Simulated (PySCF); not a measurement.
C$_{2}$H$_{7}$AlO (SMILES C[O][AlH][CH3]), singlet, at a GFN2-xTB geometry (such geometries of metal compounds can be far from the true shape).

Here is a job for PySCF.
```python
from pyscf import gto, scf, dft

mol = gto.Mole()
mol.atom = '''
    Al   -0.537485    0.520755    0.380482
    H    -2.048435    0.620966    0.616850
    C     0.762295    1.871223    1.057546
    H     1.501327    1.429876    1.734443
    H     0.266985    2.676165    1.604962
    H     1.333831    2.337132    0.247945
    O    -0.114477   -0.816681   -0.487025
    C     0.222823   -1.957066   -1.223050
    H     0.135717   -1.750324   -2.292498
    H     1.250610   -2.254978   -1.002738
    H    -0.447621   -2.780149   -0.966004
'''
mol.basis = 'def2-svpd'
mol.charge = 0
mol.spin = 0
mol.verbose = 4
mol.max_memory = 1800
mol.build()

mf = dft.RKS(mol)
mf.xc = 'b3lyp'
mf = mf.density_fit(auxbasis='def2-universal-jkfit')
mf.kernel()
```

Problem. What does this run give for the number of basis functions, Mulliken (on the basis functions themselves) charges in atom order, nuclear repulsion energy, total energy?

Solution. 
| Quantity | Value |
|---|---|
| number of basis functions | 143 |
| Mulliken (on the basis functions themselves) charges in atom order | Al1 -0.11, H2 -0.09, C3 0.17, H4 -0.15, H5 -0.18, H6 -0.14, O7 -0.04, C8 1.03, H9 -0.16, H10 -0.18, H11 -0.16 |
| nuclear repulsion energy | 153.9419 Eh |
| total energy | -397.957678 Ha |

The Mulliken charges are an artefact of the diffuse functions in def2-SVPD: aluminium bound to oxygen and carbon is really positive, and the methoxy carbon is nowhere near +1. They say nothing about the bonding.

Problem. Roughly what does it cost on one core?

Solution. roughly 13 core-seconds.
